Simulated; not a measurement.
Consider the ligand exchange at the Si–O bond: `O[SiH2][SiH2]O[SiH3]` + `B/C=C/O` → `B/C=C/O[SiH3]` + `O[SiH2][SiH2]O`.

Program: an electronic-structure code. Geometries: PBE0-D4/def2-TZVP. ΔE: electronic, gas phase. CCSD(T)/CBS adds triple-zeta CCSD(T) − MP2 to the extrapolated MP2 energy (def2 sets, frozen cores). This one scheme is used for every species. Double bonds are as drawn, so ΔE can hold a change between cis and trans. Each species was taken in one conformer, which may not be the lowest.

`O[SiH2][SiH2]O[SiH3]`:

Cartesian coordinates in Å:
```
O 0.775 1.655 1.376
Si -0.632 0.826 1.650
Si -0.604 -1.267 0.570
O -0.231 -1.063 -1.023
Si 0.731 -0.249 -2.057
H 0.967 1.895 0.467
H -0.728 0.655 3.122
H -1.816 1.607 1.186
H 0.403 -2.174 1.190
H -1.932 -1.935 0.641
H 0.813 1.186 -1.649
H 0.149 -0.325 -3.417
H 2.105 -0.811 -2.056
```

`B/C=C/O`:

Cartesian coordinates in Å:
```
B -0.907 -1.164 -0.582
C -0.445 0.064 0.164
C 0.849 0.434 0.080
O 1.429 1.478 0.666
H -0.111 -1.782 -1.233
H -2.044 -1.537 -0.543
H -1.110 0.676 0.776
H 1.565 -0.131 -0.511
H 0.773 1.961 1.184
```

`B/C=C/O[SiH3]`:

Z-matrix (Å, degrees):
```
Si
O 1 1.669
H 1 1.484 2 109.6
H 1 1.477 2 105.3 3 119.9
H 1 1.484 2 109.6 3 -120.2
C 2 1.335 1 125.0 3 60.5
C 6 1.345 2 123.7 1 -180.0
H 6 1.092 2 116.1 1 0.0
B 7 1.513 6 118.4 2 -180.0
H 7 1.087 6 117.2 2 0.0
H 9 1.197 7 122.0 6 180.0
H 9 1.201 7 119.0 6 -0.0
```

`O[SiH2][SiH2]O`:

Cartesian coordinates in Å:
```
O 1.319 0.629 -0.947
Si -0.265 0.134 -1.096
Si -0.671 -0.486 1.139
O 0.710 -0.062 1.941
H 1.772 0.962 -1.722
H -0.385 -0.976 -2.085
H -1.121 1.249 -1.597
H -0.927 -1.947 1.274
H -1.838 0.226 1.725
H 1.407 0.271 1.368
```

```json
{"species": "`O[SiH2][SiH2]O[SiH3]`", "CCSD(T)/CBS(def2) energy (Eh)": "-1022.51250"}
{"species": "`B/C=C/O`", "CCSD(T)/CBS(def2) energy (Eh)": "-179.04601"}
{"species": "`B/C=C/O[SiH3]`", "CCSD(T)/CBS(def2) energy (Eh)": "-469.35346"}
{"species": "`O[SiH2][SiH2]O`", "CCSD(T)/CBS(def2) energy (Eh)": "-732.19355"}
```

(1) Work out ΔE.

Largest T1 diagnostic among the species: 0.013.

Results:

(1) ΔE = (-469.35346) + (-732.19355) − (-1022.51250) − (-179.04601) = 0.01150 Eh = +7.2 kcal/mol.

In def2-TZVPP, CCSD(T) changes the Hartree–Fock value by −0.8 kcal/mol (the triples alone add −0.1 kcal/mol) and MP2 changes it by −1.1 kcal/mol. The D4 term adds +0.9 kcal/mol with B3LYP and +0.6 kcal/mol with PBE0; it sums over pairs of atoms, weighted by their polarisabilities, and B3LYP, whose exchange is more repulsive, gets the larger term.

B3LYP here is the variant with VWN-RPA as its local correlation; programs differ in this.

Wall times of runs on species here (9 to 13 atoms): PBE0-D4/def2-TZVPP single point (4 runs), 1.8 to 5 s each on 2 to 4 threads; PBE0-D4/def2-TZVP relaxation (4 runs), 17 s to 3.7 min each on 2 to 4 threads; CCSD(T)/def2-TZVPP single point (4 runs), 2.2 s to 6 min each on 2 to 4 threads, plus one NVIDIA H100 GPU for one of the runs; PBE0-D4/def2-TZVP vibrational analysis (2 runs), 3 to 4 min each on 2 to 4 threads. They ran on AMD EPYC 7R13 or Arm Neoverse V1 (where recorded). Some hosts and some GPUs were shared, and the program was a development build.
